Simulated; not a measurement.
Species: Ra III. Configuration: [Rn]. Calculated with a radial shooting solver on a logarithmic mesh with Libxc functionals: Dirac Kohn-Sham, LB94 model potential, spin-unpolarised, spherical densities, finite nucleus; Fermi nuclear charge, rms radius 5.7211 fm.

Spin-orbit splittings of the eigenvalues, e(l+1/2) - e(l-1/2), with zeta = 2 splitting/(2l+1) and mean radii in bohr:

2p: occ. 6; splitting (eV) 3098; zeta (eV) 2065; <r> j=l-1/2 0.04909; <r> j=l+1/2 0.05879
3p: occ. 6; splitting (eV) 704.3; zeta (eV) 469.6; <r> j=l-1/2 0.1477; <r> j=l+1/2 0.1652
3d: occ. 10; splitting (eV) 146.3; zeta (eV) 58.51; <r> j=l-1/2 0.1428; <r> j=l+1/2 0.1481
4p: occ. 6; splitting (eV) 178.1; zeta (eV) 118.7; <r> j=l-1/2 0.3430; <r> j=l+1/2 0.3787
4d: occ. 10; splitting (eV) 33.18; zeta (eV) 13.27; <r> j=l-1/2 0.3778; <r> j=l+1/2 0.3887
4f: occ. 14; splitting (eV) 8.325; zeta (eV) 2.378; <r> j=l-1/2 0.3839; <r> j=l+1/2 0.3895
5p: occ. 6; splitting (eV) 39.98; zeta (eV) 26.66; <r> j=l-1/2 0.7643; <r> j=l+1/2 0.8471
5d: occ. 10; splitting (eV) 5.674; zeta (eV) 2.270; <r> j=l-1/2 0.9731; <r> j=l+1/2 1.004
6p: occ. 6; splitting (eV) 6.114; zeta (eV) 4.076; <r> j=l-1/2 1.876; <r> j=l+1/2 2.123

Timing: the run behind this took 0.25 s (wall time) on one thread (processor not recorded).
